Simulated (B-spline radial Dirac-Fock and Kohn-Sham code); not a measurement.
# Bi⁵⁺: photoemission with 482 eV photons

System: Bi⁵⁺ in the configuration [Xe] 4f14 5d10.

Input of the calculation (task.json; shells as n, l, electrons):

```json
{"items": [{
  "Z": 83,
  "q": 5,
  "cfg": [[1, 0, 2], [2, 0, 2], [2, 1, 6], [3, 0, 2], [3, 1, 6], [3, 2, 10], [4, 0, 2], [4, 1, 6], [4, 2, 10], [4, 3, 14], [5, 0, 2], [5, 1, 6], [5, 2, 10]],
  "A": 209,
  "rrms": 5.5211,
  "do": ["binding", "quiet", "photo"],
  "hv": [27.2, 27.4, 40.0, 41.4, 44.7, 46.7, 63.2, 64.6, 110.0, 116.0, 193.0, 228.0, 482.0, 747.0, 4200.0, 4350.0, 13500.0, 20700.0, 28100.0, 30000.0, 73000.0, 94500.0, 95200.0]
}]}
```

Launch: `python xray_run.py task.json out`

Level of theory: independent-particle photoionisation in a Dirac-Hartree-Slater potential with a Latter tail, all multipoles, thresholds from Dirac-Fock ΔSCF; a B-spline atomic structure program. The asymmetry parameter β is from the dipole term alone. Kinetic energies are from the vacuum level.

The last column is dσ/dΩ = σ/(4π) · [1 + β P₂(cos θ)] at θ = 90° from the polarisation vector of linearly polarised light.

```
  subshell  electrons  binding (eV)  kinetic (eV)  σ (kb)     β  dσ/dΩ (kb/sr)
N6 (4f5/2)          6         226.8         255.2    1770  0.42            111
N7 (4f7/2)          8         221.5         260.5       ?     ?              ?
   O1 (5s)          2         232.5         249.5    35.8  1.62          0.545
O2 (5p1/2)          2         184.9         297.1    24.1  0.41           1.52
O3 (5p3/2)          4         160.2         321.8    91.7  0.65           4.92
O4 (5d3/2)          4         89.92         392.1    59.0  0.13           4.40
O5 (5d5/2)          6         86.79         395.2    94.8  0.48           5.74
```

Question: What are σ and β for N7 (4f7/2)?

Answer: σ = 2360 kb, the largest of all subshells and 53 % of the total, and β = 0.45, which gives dσ/dΩ = 146 kb/sr.

Run: 2.6 s of CPU time on 1 thread of Intel(R) Xeon(R) 6975P-C (shared host), peak memory 0.46 GiB.
